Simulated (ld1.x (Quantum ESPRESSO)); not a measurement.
polonium: variants of one ultrasoft potential

Base potential:

```
Element                 : polonium (Po)
Generator               : ld1.x (Quantum ESPRESSO) 7.5
Type                    : ultrasoft
Functional              : PBE
Relativity              : fully relativistic
Frozen core             : [Xe] 4f14 5d10
Valence charge          : 6
Reference configuration : 6s2 6p3.5 (charge +0.5)
Partial waves           : 6s (bound): rcut 1.50, rcutus 1.95 bohr; 6s channel at -1.1 Ry: rcut 1.50, rcutus 1.95 bohr; 6p (bound): rcut 1.55, rcutus 2.00 bohr; 6p channel at 2.8 Ry: rcut 1.55, rcutus 2.00 bohr
Local potential         : all-electron potential smoothed inside 1.85 bohr (lloc = -1)
Core correction         : a·sin(br)/r model core, default radius (core density twice the valence density)
Augmentation charge     : built from norm-conserving waves at rcut, not smoothed further
```

Open shells are filled in proportion to 2j + 1 (rel_dist='average').

Cutoffs, loose and tight: the cutoffs (Ry, on a coarse ladder) from which the occupation-weighted sum of valence levels, in a spherical-Bessel basis at the reference potential, stays within 10 and 1 mRy of its value at 400 Ry. They do not see the model core or the augmentation charge, which bear on the density cutoff. Test errors are all-electron minus pseudo excitation energies from the reference, over the configurations 6s2 6p4; 6s2 6p3; 6s2 6p2; 6s2 6p1; 6s1 6p5; 6s0 6p6; 6s2 6p0. A dash means not determined; rows that change the core or the reference have their own tests. The largest error is taken over the tests solved by every variant that gives reliable tests at all: 6s0 6p6; 6s1 6p5; 6s2 6p0; 6s2 6p2; 6s2 6p3; 6s2 6p4.

A true bound ghost makes a file unfit for plane-wave use even where its test errors are small: the radial tests pick states by their node count and pass the ghost by. Where a test does run into it, the solver fails or the error is huge.

The default core radius of the base comes out at 1.66 bohr.

| change | outcome | cutoff, loose | cutoff, tight | bound ghosts | largest test error (meV) |
| --- | --- | --- | --- | --- | --- |
| base | generated | 12 Ry | 25 Ry | d | -493 |
| core correction a·sin(br)/r model core inside 0.86 bohr | generated | 12 Ry | 25 Ry | d | -512 |
| core correction a·sin(br)/r model core inside 1.08 bohr | generated | 12 Ry | 25 Ry | d | -510 |
| core correction a·sin(br)/r model core inside 1.28 bohr | generated | 12 Ry | 25 Ry | d | -506 |
| core correction a·sin(br)/r model core inside 1.52 bohr | generated | 12 Ry | 25 Ry | d | -499 |
| core correction a·sin(br)/r model core inside 1.72 bohr | generated | 12 Ry | 25 Ry | d | -492 |
| core correction a·sin(br)/r model core inside 1.94 bohr | generated | 12 Ry | 25 Ry | d | -494 |
| core correction a·sin(br)/r model core inside 2.14 bohr | generated | 12 Ry | 25 Ry | d | -479 |
| core correction a·sin(br)/r model core inside 2.30 bohr | generated | 12 Ry | 25 Ry | d | -437 |

Problem. What comes out with this change to the base: core correction none?

Solution. outcome: generated; cutoff, loose: 12 Ry; cutoff, tight: 25 Ry; bound ghosts: d; largest test error (meV): +201.

Timing: 10 timed runs behind this took 2.2 to 5.1 s of wall time each (median 2.6 s), on one thread (processor not recorded).
